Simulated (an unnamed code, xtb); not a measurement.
One start relaxed at several levels (xtb for GFN2-xTB, else the unnamed code in def2-TZVPD with def2 ECPs; the unnamed code runs restricted): [HfH3(OH)2]−, start shape: pentagonal planar.

```xyz
8

Hf     0.3735    -0.4330     0.2440
O      0.2508     1.2783    -1.3268
H      0.5008     2.1557    -0.9974
O     -1.7651     0.4769     0.3380
H     -2.4136     0.0614    -0.2516
H     -0.6513    -1.4150     1.6362
H      1.5682    -1.8177     1.0240
H      2.1367    -0.3068    -0.6662
```
Charge -1, spin multiplicity 1.

Bonds are judged by distance (1.2 times the sum of covalent radii, 1.32 for bridging hydrogen, 1.5 where pieces are held stiffly; atoms across a flat four-ring of two O, N, S or halogen bridges, and doubly bridged s-block atoms, are not joined).

```json
[
 {"level": "GFN2-xTB", "first stationary point": "minimum", "lowering from it (kcal/mol)": "0.0", "final structure": "same bonds, trigonal bipyramidal, trans O/O", "point group": "C2v", "Hf–O bonds (Å)": "2.059", "O–H bonds (Å)": "0.962", "Hf–H bonds (Å)": "1.861 to 1.932", "lowest mode (cm⁻¹)": "118", "rough cost (core-s, shared machine)": "-"},
 {"level": "PBE", "first stationary point": "minimum", "lowering from it (kcal/mol)": "0.0", "final structure": "same bonds, five-coordinate with largest angles of 141° and 137°", "point group": "C1", "Hf–O bonds (Å)": "1.997 to 2.015", "O–H bonds (Å)": "0.967 to 0.969", "Hf–H bonds (Å)": "1.927 to 1.949", "lowest mode (cm⁻¹)": "99", "rough cost (core-s, shared machine)": "200"},
 {"level": "PBE0", "first stationary point": "minimum", "lowering from it (kcal/mol)": "0.0", "final structure": "?", "point group": "C1", "Hf–O bonds (Å)": "?", "O–H bonds (Å)": "?", "Hf–H bonds (Å)": "?", "lowest mode (cm⁻¹)": "99", "rough cost (core-s, shared machine)": "300"}
]
```

Question: Estimate the withheld PBE0 entries.

Answer: 
- PBE0, final structure: same bonds, five-coordinate with largest angles of 144° and 136°
- PBE0, Hf–O bonds (Å): 1.980 to 2.002
- PBE0, O–H bonds (Å): 0.955 to 0.957
- PBE0, Hf–H bonds (Å): 1.921 to 1.946

Spin–orbit coupling is left out, which matters for heavy atoms.
PBE: Another start of this set ends 1.06 kcal/mol lower at this level (distorted trigonal bipyramidal, trans O/O; that end against this one: sorted bond angles differing by up to 49°; H–O–Hf–O torsions 0° against 11/125°; C2v).
PBE0: Another start of this set ends 0.26 kcal/mol lower at this level (distorted trigonal bipyramidal, trans O/O; that end against this one: sorted bond angles differing by up to 51°; H–O–Hf–O torsions 0° against 10/120°; C2v).
